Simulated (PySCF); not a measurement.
# How methods differ on the ionisation energy of Am⁶⁵⁺

Am⁶⁵⁺ [Ar] 3d10 4s2 → Am⁶⁶⁺ [Ar] 3d10 4s1 [4s1/2^1, M_J = 1/2], as a difference of total energies. Computed with PySCF 2.14 in an even-tempered Gaussian basis (15 s from 12 bohr⁻², ratio 2.8; 14 p from 16 bohr⁻², ratio 2.8; 8 d from 29 bohr⁻², ratio 2.8; 4 f from 63 bohr⁻², ratio 3), with the two-component X2C-1e Hamiltonian. Correlated levels: [Ne] frozen; the 76 highest virtual spinors dropped. "Screened" scales the spin-orbit matrix elements by Boettger's factors to mimic the two-electron term; Breit and QED terms are absent.

```tsv
method	ionisation energy (eV)
GHF (spin-free)	4926.2
GMP2 (spin-free)	4928.9
GHF (screened spin-orbit)	4924.5
GMP2 (screened spin-orbit)	4927.5
```

Problem. How much does correlation contribute at GMP2 (screened spin-orbit)?

Solution. 4927.5 − (4924.5) = 3.0 eV, measured against GHF (screened spin-orbit).

Breit and QED terms and the two-electron picture change are absent.

For comparison: 4960 ± 30 eV (theoretical estimate listed by NIST; NIST Atomic Spectra Database, ionization energies).
